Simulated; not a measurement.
Reactions of C2H7BClGa, SMILES `[CH3][Ga]([CH3])[BH]Cl`.

Isolated molecules relaxed with PBE0-D4/def2-TZVP; ΔE leaves out vibrations. CBS: MP2 limit from def2 TZ/QZ plus the TZ coupled-cluster correction, frozen cores. This one scheme is used for every species. Functionals use def2-TZVPP. def2 core potentials past Kr. For Ga, Te outer-core shells are correlated without core-valence functions, which leaves a few kJ/mol of doubt a bond. Scalar relativity is left out up to krypton. One conformer a species, not always the lowest.

| reaction | CCSD(T)/CBS(def2) (kcal/mol) |
| --- | --- |
| `[CH3][Ga]([CH3])[BH]Cl` + H₂Te → `[CH3][Ga]([CH3])[TeH]` + `BCl` | -35.1 |
| `[CH3][Ga]([CH3])[BH]Cl` + `OCS` → `SCOBCl` + `[CH3][GaH][CH3]` | -38.4 |
| `[CH3][Ga]([CH3])[BH]Cl` + acetic acid → `CC(=O)OBCl` + `[CH3][GaH][CH3]` | -28.0 |
| `[CH3][Ga]([CH3])[BH]Cl` + HCl → `ClBCl` + `[CH3][GaH][CH3]` | ? |
| `[CH3][Ga]([CH3])[BH]Cl` + `B[SiH2]F` → `B[SiH](F)BCl` + `[CH3][GaH][CH3]` | 1.1 |
| `[CH3][Ga]([CH3])[BH]Cl` + NH₃ → `[CH3][Ga]([CH3])[NH2]` + `BCl` | -16.9 |
| `[CH3][Ga]([CH3])[BH]Cl` + `N[SiH2]F` → `N[SiH](F)BCl` + `[CH3][GaH][CH3]` | 3.1 |
| `[CH3][Ga]([CH3])[BH]Cl` + `O[SiH2][SiH3]` → `[SiH3][SiH2]OBCl` + `[CH3][GaH][CH3]` | ? |
| `[CH3][Ga]([CH3])[BH]Cl` + silanol → `[CH3][Ga]([CH3])[O][SiH3]` + `BCl` | -27.0 |
| `[CH3][Ga]([CH3])[BH]Cl` + `CN(C)N` → `CN(C)[NH][Ga]([CH3])[CH3]` + `BCl` | ? |

Problem. Fill in the missing values. (An estimate is asked.)

Solution. The program gave: `[CH3][Ga]([CH3])[BH]Cl` + HCl → `ClBCl` + `[CH3][GaH][CH3]`: -24.1 kcal/mol; `[CH3][Ga]([CH3])[BH]Cl` + `O[SiH2][SiH3]` → `[SiH3][SiH2]OBCl` + `[CH3][GaH][CH3]`: -37.2 kcal/mol; `[CH3][Ga]([CH3])[BH]Cl` + `CN(C)N` → `CN(C)[NH][Ga]([CH3])[CH3]` + `BCl`: -17.9 kcal/mol.

Largest T1 diagnostic: 0.015, for `CC(=O)O`.

Wall times of runs on species here (2 to 20 atoms): PBE0-D4/def2-TZVPP single point (23 runs), 0.2 to 6.5 s each on 2 to 4 threads, plus one NVIDIA H100 GPU for 2 of the runs; PBE0-D4/def2-TZVP vibrational analysis (18 runs), 1.5 s to 3.9 min each on 2 to 4 threads, plus one NVIDIA H100 GPU for one of the runs. They ran on various AMD EPYC, Arm Neoverse and Intel Xeon processors (where recorded). Some hosts and some GPUs were shared, and the program was a development build.
